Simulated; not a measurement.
Input (B3LYP-D3(BJ)/def2-TZVP):

Input:
```yaml
crystal:
  periodic: [false, false, false]
  atoms:
    - {symbol: Al, position_ang: [0.44936810, 0.14114986, -0.63380836]}
    - {symbol: H, position_ang: [-0.42481630, -0.16284596, 0.63130355]}
basis:
  gaussian:
    orbitals: def2-TZVP
hamiltonian:
  xc: b3lyp
  dispersion: d3bj
total_charge: 1
magnetization: {spin_polarized: true, initial_magnetization: 1}
relax: {f_tol: 0.002, max_steps: 150}
```

End of the output:

```
the calculation of the forces begins
reference -6604.28961068 eV, -242.7031666442 hartree; 7, 6 occupied and 36, 37 virtual orbitals, 303 factors
relax step   3: F+E_penalty+E_count = -6604.31351346 eV  Δ(F+E_penalty+E_count) = -2.026e-3 eV  max|allowed force component| = 9.229e-3 eV/Å  Δτ_max = 0.0096 Å  (25 SCF iters, accepted)
these checks for a lower state are left out or cut short: starts, cluster_reference, orbital_swaps, neighbouring_geometries, increment
integrals: 0.00 GiB planned
303 factors; their error is unknown
mean field: 0.09 GiB planned
mean field -6604.28943254 eV, -242.7031600978 hartree, gradient 4.0e-5 eV, S^2 0.758346; 0 other end points of the search recorded, 0 dependent functions left out
the calculation of the forces begins
reference -6604.28961137 eV, -242.7031666697 hartree; 7, 6 occupied and 36, 37 virtual orbitals, 303 factors
relax step   4: F+E_penalty+E_count = -6604.31351742 eV  Δ(F+E_penalty+E_count) = -3.962e-6 eV  max|allowed force component| = 6.046e-3 eV/Å  Δτ_max = 0.0010 Å  (20 SCF iters, accepted)
these checks for a lower state are left out or cut short: starts, cluster_reference, orbital_swaps, neighbouring_geometries, increment
integrals: 0.00 GiB planned
303 factors; their error is unknown
mean field: 0.09 GiB planned
mean field evaluation 32: about -6604.2801 eV, gradient 2.0e-2 eV
mean field -6604.28943688 eV, -242.7031602572 hartree, gradient 2.5e-5 eV, S^2 0.758325; 0 other end points of the search recorded, 0 dependent functions left out
the calculation of the forces begins
reference -6604.28961570 eV, -242.7031668287 hartree; 7, 6 occupied and 36, 37 virtual orbitals, 303 factors
relax step   5: F+E_penalty+E_count = -6604.31352044 eV  Δ(F+E_penalty+E_count) = -3.016e-6 eV  max|allowed force component| = 8.553e-6 eV/Å  Δτ_max = 0.0004 Å  (20 SCF iters, accepted)
integrals: 0.00 GiB planned
303 factors; their error is unknown
mean field: 0.09 GiB planned
mean field -6604.28943688 eV, -242.7031602572 hartree, gradient 2.5e-5 eV, S^2 0.758325; 1 other end points of the search recorded, 0 dependent functions left out
the calculation of the forces begins
reference -6604.28961570 eV, -242.7031668287 hartree; 7, 6 occupied and 36, 37 virtual orbitals, 303 factors
Total energy: -6604.31369926 eV, -242.7040518831 hartree
Atom 0 at     0.464818     0.146522    -0.656167 Å, force     0.000006     0.000002    -0.000009 eV/Å
Atom 1 at    -0.440266    -0.168219     0.653662 Å, force    -0.000006    -0.000002     0.000009 eV/Å
Dipole moment:     0.073382     0.025518    -0.106198 e Å
```
